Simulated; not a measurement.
Reactions of CH5ClSi2, SMILES `Cl[SiH]1C[SiH2]1`.

Computed with an electronic-structure code on PBE0-D4/def2-TZVP structures; ΔE is electronic, products minus reactants. CBS: MP2 limit from def2 TZ/QZ plus the TZ coupled-cluster correction, frozen cores. This one scheme is used for every species, atoms too. DFT in def2-TZVPP. Open shells (•) are unrestricted, without spin–orbit coupling. Spin–orbit coupling would lower the free atoms: a little for C, Cl, Si. For Se outer-core shells are correlated without core-valence functions, so the limit isn't a true one: a few kJ/mol of doubt a bond, and 10 to 20 or more in all where bonds break to atoms. Scalar relativity is left out up to krypton. One conformer a species, not always the lowest. Close contacts that the SMILES don't draw, and that count in the energies: H···Si 1.63 Å in `O[SiH]1C[SiH2]1`.

| reaction | ωB97X-V (kcal/mol) | HF/CBS(def2) (kcal/mol) | PBE0-D4 (kcal/mol) |
| --- | --- | --- | --- |
| `Cl[SiH]1C[SiH2]1` + H₂S → `S[SiH]1C[SiH2]1` + HCl | 8.1 | 10.4 | 6.8 |
| `Cl[SiH]1C[SiH2]1` → C• + Cl• + 5 H• + 2 Si• | 704.5 | 521.0 | 698.9 |
| `Cl[SiH]1C[SiH2]1` + H₂O → `O[SiH]1C[SiH2]1` + HCl | 9.3 | 9.1 | 8.9 |
| `Cl[SiH]1C[SiH2]1` + H₂ → `C1[SiH2][SiH2]1` + HCl | 16.5 | 13.8 | 16.7 |
| `Cl[SiH]1C[SiH2]1` + NH₃ → `N[SiH]1C[SiH2]1` + HCl | 11.9 | 12.1 | 12.6 |
| `Cl[SiH]1C[SiH2]1` + `BO` → `OB[SiH]1C[SiH2]1` + HCl | 23.2 | 28.3 | 20.9 |
| `Cl[SiH]1C[SiH2]1` + H₂Se → `[SeH][SiH]1C[SiH2]1` + HCl | 6.8 | 8.9 | 5.2 |

Problem. Give the CCSD(T)/CBS values in the same order. (An estimate is asked.)

Solution. Computed: 7.5, 698.9, 8.2, 16.9, 12.3, 22.7, 5.3 kcal/mol.

Largest T1 diagnostic: 0.015, for `OB[SiH]1C[SiH2]1`.

Wall times of runs on species here (2 to 12 atoms): PBE0-D4/def2-TZVPP single point (14 runs), 0.05 to 4.5 s each; wB97X-V/def2-TZVPP single point (14 runs), 0.15 to 11 s each; PBE0-D4/def2-TZVP relaxation (14 runs), 0.15 to 46 s each; CCSD(T)/def2-TZVPP single point (14 runs), 0.1 s to 4.6 min each. They ran on 2 to 4 threads of various AMD EPYC, Arm Neoverse and Intel Xeon processors (where recorded). Some hosts were shared, so the times are rough. The program was a development build.
